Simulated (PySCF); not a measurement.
Two species compared at the same levels of theory.

First species: C₅H₆F₂O.
Geometry (GFN2-xTB, Å), atoms numbered from 1 in this order:
```xyz
14
C5H6F2O angstrom
F      2.4680   -0.9928    0.7688
C      1.9227    0.0858    0.1257
C      0.4468   -0.0512    0.0052
C     -0.3813   -0.9581    0.5049
C     -1.7861   -0.6118    0.1279
O     -1.6558    0.4915   -0.7704
C     -0.3833    0.9943   -0.7012
F     -0.3612    2.1662    0.0648
H      2.1803    0.9787    0.7094
H      2.3955    0.1461   -0.8626
H     -0.1301   -1.8180    1.0951
H     -2.3040   -1.4162   -0.4019
H     -2.3798   -0.3237    1.0050
H     -0.0325    1.3088   -1.6927
```

Second species: C4H4F2O.
SMILES: `COC1=C(F)[C@@H]1F`

Levels: wB97X-D/def2-SVPD for dipole moment, HOMO energy, LUMO energy, HOMO–LUMO gap, static isotropic polarisability and electronic spatial extent ⟨r²⟩ about the centre of nuclear charge; TDDFT wB97X-D/def2-SVPD for lowest singlet excitation; TDA wB97X-D/def2-SVPD for lowest triplet excitation (Tamm–Dancoff); GFN2-xTB for rotational constant A and rotational constant C. Geometries: GFN2-xTB. Each structure is a single optimised conformer of the isolated species, non-relativistic unless stated; the electronic structure was computed with PySCF and density fitting.

The conformers computed, where there is a choice (atom-mapped SMILES and torsion angles):
- `[F:1][CH2:2][C:3]1=[CH:4][CH2:5][O:6][C@H:7]1[F:8]`: F1–C2–C3–C4 6°
- `[CH3:1][O:2][C:3]1=[C:4]([F:5])[C@@H:6]1[F:7]`: C1–O2–C3–C4 -179°

```tsv
property	column X	column Y
dipole moment	3.16 D	1.46 D
HOMO energy	-9.25 eV	-9.77 eV
LUMO energy	1.89 eV	1.40 eV
HOMO–LUMO gap	11.14 eV	11.17 eV
lowest singlet excitation	6.61 eV	7.10 eV
lowest triplet excitation (Tamm–Dancoff)	5.22 eV	4.50 eV
static isotropic polarisability	52.1 au	61.8 au
electronic spatial extent ⟨r²⟩ about the centre of nuclear charge	806 bohr²	954 bohr²
rotational constant A	3.777 GHz	3.510 GHz
rotational constant C	1.362 GHz	1.170 GHz
```

(1) Which column belongs to which species?

(2) How does each property change from the first species to the second?

Results:

(1) Column X is the second species and column Y the first. The first has 14 atoms and 62 electrons, the second 11 and 54.

(2) dipole moment +1.70 D; HOMO energy +0.52 eV; LUMO energy +0.49 eV; HOMO–LUMO gap -0.03 eV; lowest singlet excitation -0.49 eV; lowest triplet excitation (Tamm–Dancoff) +0.72 eV; static isotropic polarisability -9.7 au; electronic spatial extent ⟨r²⟩ about the centre of nuclear charge -148 bohr²; rotational constant A +0.267 GHz; rotational constant C +0.192 GHz.

On the first: The vertical singlet–triplet gap S1 − T1 is 2.60 eV (TDDFT singlet less Tamm–Dancoff triplet; S1: HOMO→LUMO, weight 0.87; T1: HOMO→LUMO, weight 0.89). In wavenumbers S1 is 57300 cm⁻¹ (1 eV = 8065.54 cm⁻¹).

On the second: The dipole matches unit charges of opposite sign 0.66 Å apart (1 e·Å = 4.8032 D). No computed singlet falls in the visible range (750 to 380 nm, 1.65 to 3.26 eV); S1 lies 3.35 eV above its blue end.

Time and hardware: of two timed runs behind this (TDDFT wB97X-D/def2-SVPD; inputs of 11 to 14 atoms), the shorter took 30 s of wall time and the longer 42 s, on one thread (processor not recorded).
